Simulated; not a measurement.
The gradient vanishes at this geometry of SiH2F (point group C2v).

```xyz
4

Si    -0.0814     0.0000     0.0000
H     -0.7072     0.0000     1.3088
H     -0.7072     0.0000    -1.3088
F      1.4956     0.0000     0.0000
```
Charge 0, spin multiplicity 2.

Q: Minimum or saddle, according to Hartree-Fock/def2-TZVP, unrestricted as run?

A: First-order saddle, 1419i cm⁻¹. Harmonic wavenumbers (cm⁻¹): 1419i, 698, 933, 985, 2426, 2471. The lowest imaginary mode moves mainly H2, H3. Stepping along it and relaxing lowers the energy by 18.9 kcal/mol: the bonds are kept, in a shape that is pyramidal, angles summing to 328° (that point against this one: sorted bond angles differing by up to 18°), and the point group is then Cs (minimum). At the final point <S²> = 0.75.
